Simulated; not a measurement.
Results of a calculation; reference values are marked as such.
Species: Am4+. Configuration: [Rn] 5f5. Code: a radial shooting solver on a logarithmic mesh with Libxc functionals. Model: scalar-relativistic Kohn-Sham, PBE, spin-polarised, spherical densities, point nucleus; open shells are filled with parallel spins first (spin-orbit coupling, left out, can overturn this in heavy ions).

Local quantities along the radius. ELF = 1/(1 + alpha^2) is the electron localisation function; alpha = (tau - tau_W)/tau_unif compares the Pauli kinetic energy density with that of the uniform gas (summed over spins); s = |grad rho|/(2 (3 pi^2)^(1/3) rho^(4/3)) is the reduced gradient; -r V(r) is the screened charge that the Kohn-Sham potential of spin up presents (atomic units); 4 pi r^2 rho is in e/bohr. tau is taken from the large components.

r (bohr),ELF,alpha,s,-r V(r),4 pi r^2 rho
0.000616,1.000,0.01638,1.240,94.65,14.25
0.0007171,1.000,0.01736,1.135,94.57,17.38
0.0008348,1.000,0.01852,1.044,94.49,21.14
0.0009641,1.000,0.01981,0.9698,94.39,25.36
0.001122,1.000,0.02145,0.9019,94.28,30.60
0.001307,0.999,0.02345,0.8440,94.15,36.74
0.001521,0.999,0.02590,0.7954,94.00,43.84
0.001771,0.999,0.02897,0.7551,93.82,51.96
0.002061,0.999,0.03286,0.7227,93.62,61.10
0.0024,0.999,0.03786,0.6975,93.38,71.17
0.002772,0.998,0.04403,0.6801,93.13,81.42
0.003227,0.997,0.05268,0.6683,92.82,92.73
0.003756,0.996,0.06450,0.6630,92.46,104.1
0.004373,0.993,0.08103,0.6643,92.05,115.0
0.005091,0.989,0.1048,0.6719,91.58,124.6
0.005926,0.981,0.1398,0.6855,91.05,132.3
0.006899,0.964,0.1926,0.7043,90.44,137.2
0.007968,0.933,0.2688,0.7248,89.79,138.8
0.009276,0.867,0.3920,0.7446,89.01,137.3
0.0108,0.749,0.5789,0.7535,88.13,133.0
0.01257,0.586,0.8407,0.7363,87.14,127.3
0.01464,0.433,1.145,0.6757,86.02,122.5
0.01704,0.347,1.373,0.5663,84.76,121.3
0.01983,0.344,1.382,0.4343,83.36,126.1
0.02291,0.415,1.187,0.3333,81.90,137.0
0.02667,0.545,0.9137,0.2840,80.20,154.0
0.03104,0.669,0.7031,0.2916,78.31,172.2
0.03614,0.738,0.5965,0.3369,76.22,185.4
0.04207,0.736,0.5982,0.3998,73.93,188.2
0.04898,0.655,0.7262,0.4576,71.42,179.1
0.05702,0.499,1.002,0.4726,68.70,163.2
0.06585,0.373,1.296,0.4074,65.92,151.3
0.07666,0.364,1.323,0.2793,62.80,151.0
0.08925,0.488,1.024,0.2029,59.53,164.1
0.1039,0.642,0.7462,0.2277,56.08,179.4
0.121,0.704,0.6477,0.3158,52.45,180.6
0.1408,0.633,0.7616,0.4167,48.69,160.9
0.1639,0.432,1.147,0.4495,44.81,131.7
0.1893,0.311,1.490,0.3279,41.08,114.6
0.2204,0.406,1.210,0.1703,37.20,117.9
0.2566,0.616,0.7894,0.1755,33.37,130.8
0.2987,0.714,0.6328,0.2863,29.64,130.7
0.3477,0.668,0.7043,0.4299,26.12,108.5
0.4048,0.482,1.037,0.5425,22.87,76.82
0.4713,0.313,1.481,0.4916,19.88,53.96
0.5443,0.369,1.307,0.3298,17.35,45.62
0.6336,0.573,0.8628,0.2986,14.97,43.22
0.7376,0.643,0.7458,0.3916,12.78,38.53
0.8587,0.557,0.8912,0.4970,10.84,30.28
0.9997,0.438,1.133,0.5400,9.204,22.21
1.164,0.419,1.178,0.5183,7.893,16.69
1.355,0.510,0.9806,0.5343,6.881,12.99
1.565,0.600,0.8163,0.6505,6.147,9.803
1.822,0.611,0.7979,0.8966,5.561,6.382
2.121,0.509,0.9817,1.314,5.109,3.435
2.469,0.305,1.508,2.028,4.780,1.481
2.874,0.109,2.860,3.334,4.616,0.4999
3.346,0.021,6.778,5.986,4.505,0.1277
3.895,0.002,20.66,11.92,4.344,0.02354
4.498,0.000,76.93,25.41,4.198,0.003369
5.237,0.000,412.3,63.91,4.095,0.0002904

On this mesh the ELF has minima near r = 0.020, 0.077, 0.19, 0.47, 1.2 bohr, which separate the shells, and maxima near 0.036 (0.74), 0.12 (0.70), 0.30 (0.71), 0.74 (0.64), 1.8 (0.61).

Run time: the run behind this took 0.38 s (wall time) on one thread of Intel Xeon Platinum 8375C. The host was shared with other jobs, which can slow a run.
